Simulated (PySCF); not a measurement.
A GIAO shielding run with PySCF (density fitting, non-relativistic, gas phase) on SMILES S[SiH2][SiH2]Nc1ccccc1, C$_{6}$H$_{11}$NSSi$_{2}$:

```
$ OMP_NUM_THREADS=1 python probes_run.py task.json out

{"job": {"kind": "nmr", "xc": "PBE0", "basis": "pcSseg-1"}, "charge": 0, "multiplicity": 1}
S      5.318734     0.771521    -0.305571
Si     3.638345    -0.189919     0.641628
Si     1.705339     0.477016    -0.418220
N      0.447971    -0.261880     0.505753
C     -0.916166    -0.177858     0.296826
C     -1.797284    -0.817502     1.168552
C     -3.162401    -0.738249     0.973797
C     -3.675858    -0.020441    -0.092908
C     -2.806683     0.615263    -0.963888
C     -1.440641     0.539825    -0.774455
H      5.020197     0.442957    -1.553158
H      3.836552     0.238135     2.023266
H      3.939330    -1.624635     0.602666
H      1.633597     0.005285    -1.815077
H      1.508378     1.934742    -0.462009
H      0.676552    -0.815532     1.317773
H     -1.400182    -1.379344     2.003822
H     -3.827997    -1.239419     1.661385
H     -4.742590     0.042723    -0.244059
H     -3.195039     1.179061    -1.799598
H     -0.769077     1.035192    -1.457591
```

Hardware: 1 thread of an Arm Neoverse N1, shared host. The job also computes population analyses, field gradients, ring-centre shieldings.

Q: How large is the calculation?

A: 98 electrons, 246 basis functions and 1339 auxiliary functions.

Q: How long does it take, and how much memory does it need?

A: 2.2 min of wall time, with 14 SCF cycles and 5 response iterations; peak memory 1.1 GiB. Times on a shared host scatter by some tens of per cent.
